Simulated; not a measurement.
`COB(Br)C(C)C` at its PBE0-D4/def2-TZVP geometry, where that method's forces vanish. Charge 0, multiplicity 1.

```xyz
17

C    -0.6865   -0.2918   -2.4149
O    -0.7176   -1.2823   -1.4077
B    -0.4506   -1.0689   -0.1119
Br   -0.5042   -2.6859    0.9680
C    -0.0445    0.3040    0.5422
C    -0.4462    0.4697    2.0025
C     1.4722    0.4765    0.3729
H     0.2833   -0.3127   -2.9171
H    -1.4638   -0.5310   -3.1407
H    -0.8625    0.7098   -2.0174
H    -0.5309    1.1035   -0.0325
H     0.0443   -0.2772    2.6302
H    -1.5235    0.3583    2.1438
H    -0.1584    1.4595    2.3689
H     1.7937    1.4425    0.7725
H     2.0128   -0.3037    0.9156
H     1.7825    0.4294   -0.6744
```

Q: What forces (eV/Å) does B3LYP-D4/def2-TZVPP give on these atoms in the Gaussian-basis code of the program? (Estimate.)

A: the program gave:
```
C1  -0.013  0.243 -0.319
O2  -0.011 -0.153  0.145
B3  -0.020  0.067 -0.011
Br4 -0.005 -0.210  0.122
C5  -0.147  0.011 -0.186
C6  -0.062  0.039  0.238
C7   0.251  0.045 -0.026
H8  -0.052  0.010  0.023
H9   0.045  0.021  0.031
H10  0.009 -0.064 -0.038
H11  0.032 -0.040  0.046
H12 -0.036  0.061 -0.022
H13  0.054  0.011  0.003
H14 -0.022 -0.048 -0.007
H15  0.000 -0.049 -0.027
H16 -0.018  0.050 -0.034
H17 -0.005  0.006  0.061
```

B3LYP here is the variant with VWN-RPA as its local correlation; programs differ in this.

Wall-clock times of runs on this molecule (17 atoms): PBE0-D4/def2-TZVPP single point, 7.5 s; B3LYP-D4/def2-TZVPP single point, 9.5 s; PBE0-D4/def2-TZVP relaxation, 1.8 min. They ran on one NVIDIA H100 GPU, with 2 threads (processor not recorded). Some GPUs were shared, so the times are rough. The program was a development build.
